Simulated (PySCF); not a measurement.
Deuteron quadrupole couplings in ethoxyacetic acid

Ethoxyacetic acid, C4H8O3.
Numbering: `[CH3:1][CH2:2][O:3][CH2:4][C:5](=[O:6])[OH:7]` (hydrogens: H8, H9, H10 on C1; H11, H12 on C2; H13, H14 on C4; H15 on O7)

Structure used (GFN2-xTB), in Å, numbered top down from 1:
```xyz
15
C4H8O3 angstrom
C     -2.123    0.913   -0.674
C     -1.053   -0.042   -0.172
O      0.003   -0.054   -1.117
C      1.054   -0.914   -0.798
C      1.986   -0.438    0.310
O      2.826   -1.134    0.815
O      1.795    0.835    0.653
H     -2.952    0.945    0.028
H     -1.702    1.908   -0.781
H     -2.485    0.585   -1.644
H     -1.462   -1.059   -0.064
H     -0.684    0.284    0.810
H      0.696   -1.919   -0.522
H      1.663   -1.008   -1.703
H      2.436    1.104    1.331
```

Level: B3LYP/pcJ-1 (PySCF, non-relativistic); Q(2H) = 0.00286 b; rigid geometry, the same for H and D, with no vibrational averaging.

Question: Rank these positions by the coupling χzz of a deuteron there, largest first.
A. H15 (acid proton)
B. H11 (methylene hydrogen)
C. H14 (methylene hydrogen)
D. H10 (methyl hydrogen)

Answer: A (281 kHz), D (205 kHz), C (188 kHz), B (181 kHz).

Tabulate Vzz, the asymmetry η and χzz = 234.96 MHz × Q × Vzz for every hydrogen position.

| atom | bonded to | bond length (Å) | Vzz (au) | η | χzz (kHz) |
| --- | --- | --- | --- | --- | --- |
| H8 | C1 | 1.086 | 0.3069 | 0.03 | 206 |
| H9 | C1 | 1.086 | 0.3051 | 0.03 | 205 |
| H10 | C1 | 1.086 | 0.3051 | 0.03 | 205 |
| H11 | C2 | 1.102 | 0.2700 | 0.09 | 181 |
| H12 | C2 | 1.099 | 0.2719 | 0.08 | 183 |
| H13 | C4 | 1.102 | 0.2674 | 0.07 | 180 |
| H14 | C4 | 1.096 | 0.2797 | 0.06 | 188 |
| H15 | O7 | 0.971 | 0.4179 | 0.09 | 281 |

Average by the element that carries the hydrogen.

on C: 193 kHz over 7 positions, mean bond length 1.094 Å; on O: 281 kHz over 1 position, mean bond length 0.971 Å.

The structure is a single GFN2-xTB conformer in the gas phase; no vibrational or solvent corrections. GFN2-xTB bond lengths can be off by several hundredths of an ångström, more for odd bonds, and the gradients follow them. With a basis this small, the couplings can be 20 % off.

Timing: the B3LYP/pcJ-1 indirect spin-spin coupling run behind this (15 atoms in its input) took 33 s of wall time on one thread (processor not recorded).
